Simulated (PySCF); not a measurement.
## How methods differ on the ionisation energy of Rf⁷⁴⁺

Rf⁷⁴⁺ [Ar] 3d10 4s2 (1S) → Rf⁷⁵⁺ [Ar] 3d10 4s1 (2S), as a difference of total energies. Computed with PySCF 2.14 in an uncontracted even-tempered set (17 s from 14 bohr⁻², ratio 2.5; 11 p from 19 bohr⁻², ratio 2.5; 7 d from 33 bohr⁻², ratio 2.5; 4 f from 81 bohr⁻², ratio 2.7; 4 g from 120 bohr⁻², ratio 2.7), with the non-relativistic Hamiltonian (point nucleus). Correlated levels: outer shells: [Ne] frozen; virtual orbitals above 40 to 60 times the deepest correlated orbital energy dropped. The calculations carry no spin-orbit coupling.

| method | ionisation energy (eV) |
| --- | --- |
| UHF | 5605.2 |
| LDA | 5614.8 |
| PBE | 5616.4 |
| PBE0 | 5613.9 |
| r2SCAN | 5607.3 |
| M06-2X | 5612.4 |
| M06 | 5610.4 |
| MP2 (outer shells) | 5609.6 |
| SCS-MP2 (outer shells) | 5610.0 |

**Question.** How much does correlation contribute at MP2 (outer shells)?

**Answer.** 5609.6 − (5605.2) = 4.4 eV, measured against UHF.

The gap to the reference is mostly relativistic.

For comparison: 6470 ± 90 eV (theoretical estimate listed by NIST; NIST Atomic Spectra Database, ionization energies).
